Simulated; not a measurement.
The numbers below are computed, except where a source is named.
Pa3.7+, 87.3 electrons, occupied as [Rn] 5f(5/2: 1.3, 7/2: 0) (fractional occupations, a model configuration). Level of theory: Dirac Kohn-Sham, PBEsol, spin-unpolarised, spherical densities, point nucleus (a radial shooting solver on a logarithmic mesh with Libxc functionals).

Unscreened Slater integrals over Kohn-Sham orbitals (hartree). Large and small components are both included. Empty in this configuration: 5f7/2.

| integral | value |
|---|---|
| F0(5f5/2,5f5/2) | 0.64740 |
| F2(5f5/2,5f5/2) | 0.32247 |
| F4(5f5/2,5f5/2) | 0.20959 |
| F0(5f5/2,6p3/2) | 0.54047 |
| F2(5f5/2,6p3/2) | 0.24968 |
| G2(5f5/2,6p3/2) | 0.17321 |
| G4(5f5/2,6p3/2) | 0.12771 |
| F0(5f5/2,6p1/2) | 0.58288 |
| G2(5f5/2,6p1/2) | 0.21931 |
| F0(5f5/2,6s1/2) | 0.61926 |
| G3(5f5/2,6s1/2) | 0.20957 |
| F0(5f5/2,5f7/2) | 0.64091 |
| F2(5f5/2,5f7/2) | 0.31911 |
| F4(5f5/2,5f7/2) | 0.20733 |
| G2(5f5/2,5f7/2) | 0.31882 |
| G4(5f5/2,5f7/2) | 0.20718 |
| G6(5f5/2,5f7/2) | 0.15158 |
| F0(6p3/2,6p3/2) | 0.48854 |
| F2(6p3/2,6p3/2) | 0.26933 |
| F0(6p3/2,6p1/2) | 0.51406 |
| G2(6p3/2,6p1/2) | 0.26886 |
| F0(6p3/2,6s1/2) | 0.53394 |
| G1(6p3/2,6s1/2) | 0.32164 |
| F0(6p3/2,5f7/2) | 0.53717 |
| F2(6p3/2,5f7/2) | 0.25083 |
| G2(6p3/2,5f7/2) | 0.17772 |
| G4(6p3/2,5f7/2) | 0.13047 |
| F0(6p1/2,6p1/2) | 0.54641 |
| F0(6p1/2,6s1/2) | 0.57229 |
| G1(6p1/2,6s1/2) | 0.39401 |
| F0(6p1/2,5f7/2) | 0.57865 |
| G4(6p1/2,5f7/2) | 0.16007 |
| F0(6s1/2,6s1/2) | 0.60365 |
| F0(6s1/2,5f7/2) | 0.61410 |
| G3(6s1/2,5f7/2) | 0.21111 |
| F0(5f7/2,5f7/2) | 0.63463 |
| F2(5f7/2,5f7/2) | 0.31601 |
| F4(5f7/2,5f7/2) | 0.20529 |
| F6(5f7/2,5f7/2) | 0.15017 |

Cost: the run behind this took 0.28 s of wall time on one thread (processor not recorded).
